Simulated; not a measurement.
Coupled-cluster diagnostics for `CCC(C)(CC(C)(C)C(=O)OC)C(=O)OC`.

Geometry of the singlet (PBE-D4/def2-SVP):

```xyz
38

C     1.4378   -1.1935    2.6053
C    -0.0704   -1.0052    2.4448
C    -0.5822   -0.2125    1.1898
C    -2.1179   -0.2627    1.2283
C     0.0470   -0.8456   -0.0783
C    -0.4179   -0.4066   -1.5046
C    -1.7681   -1.0169   -1.9177
C    -0.4448    1.1275   -1.6715
C     0.6425   -0.9844   -2.4636
O     0.4635   -1.8867   -3.2608
O     1.8444   -0.3697   -2.3101
C     2.8973   -0.8608   -3.1449
C    -0.0437    1.2141    1.3546
O     1.1078    1.5553    1.1449
O    -0.9820    2.0731    1.8301
C    -0.5228    3.4094    2.0650
H     1.9766   -0.2259    2.5985
H     1.8682   -1.8187    1.7980
H     1.6559   -1.7029    3.5656
H    -0.4801   -0.4945    3.3437
H    -0.5702   -1.9984    2.4102
H    -2.4921    0.0422    2.2246
H    -2.5841    0.4121    0.4875
H    -2.4678   -1.2952    1.0291
H    -0.0868   -1.9470   -0.0074
H     1.1338   -0.6475   -0.0151
H    -1.7761   -2.1131   -1.7622
H    -1.9538   -0.8418   -2.9955
H    -2.6043   -0.5736   -1.3492
H    -0.6970    1.3979   -2.7172
H    -1.2208    1.5782   -1.0205
H     0.5304    1.5789   -1.4157
H     3.1056   -1.9297   -2.9328
H     3.7843   -0.2434   -2.9151
H     2.6280   -0.7705   -4.2170
H    -1.3868    3.9638    2.4729
H    -0.1740    3.8764    1.1216
H     0.3205    3.4176    2.7847
```

Correlated methods freeze 16 core orbitals.

Question: Estimate the CCSD(T) correlation energy, the shares of MP2 and (T), T1 and the reference's ⟨S²⟩ for: charge 0, singlet, own geometry in def2-SVP; and the rough time on 2 threads of AMD EPYC 7R13 on a shared host and a share (18 GiB) of an NVIDIA H100 80GB HBM3.

Answer: 
| state | basis | correlation (eV) | MP2 share (%) | (T) share (%) | T1 | ⟨S²⟩ (pure) | wall time |
| --- | --- | --- | --- | --- | --- | --- | --- |
| charge 0, singlet, own geometry | def2-SVP | -72.277 | 91.6 | 3.3 | 0.013 | 0.00 (0.00) | 45 s |
Customary marks for T1 are 0.02 (closed shells), 0.045 (open shells) and about 0.05 (3d metals). T1 stays under 0.02 throughout.
